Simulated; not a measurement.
Values are calculated unless marked as measured or tabulated.
Np, 93 electrons, occupied as [Rn] 5f4 6d1 7s2.

Code: a radial shooting solver on a logarithmic mesh with Libxc functionals. Model: scalar-relativistic Kohn-Sham, PBE, spin-unpolarised, spherical densities, point nucleus.

Energy parts (eV):
total: -782798.82
kinetic: 926313.56
electron-nucleus: -1986711.06
Hartree: 290691.62
exchange-correlation: -13092.94

Orbitals (lengths in bohr, moments of r in powers of bohr; r(90%) holds 90 % of the orbital's charge):
orbital  occ.  eigenvalue (eV)  r(90%)
1s          2        -119230.3  0.0249
2s          2        -22386.06  0.0881
2p          6        -18511.80  0.0862
3s          2        -5673.176   0.214
3p          6        -4601.289   0.224
3d         10        -3690.844   0.211
4s          2        -1456.157   0.450
4p          6        -1106.407   0.490
4d         10        -760.9893   0.520
4f         14        -396.8171   0.537
5s          2        -326.0009   0.920
5p          6        -217.3635    1.05
5d         10        -104.6574    1.25
5f          4          -4.2718    2.30
6s          2         -49.9561    2.04
6p          6         -23.9925    2.57
6d          1          -2.2632    5.20
7s          2          -4.3043    5.87

The highest occupied level is 6d at -2.263 eV. The density falls to 0.001 e/bohr^3 at r = 5.32 bohr.

Run time: the run behind this took 0.17 s (wall time) on one thread (processor not recorded).
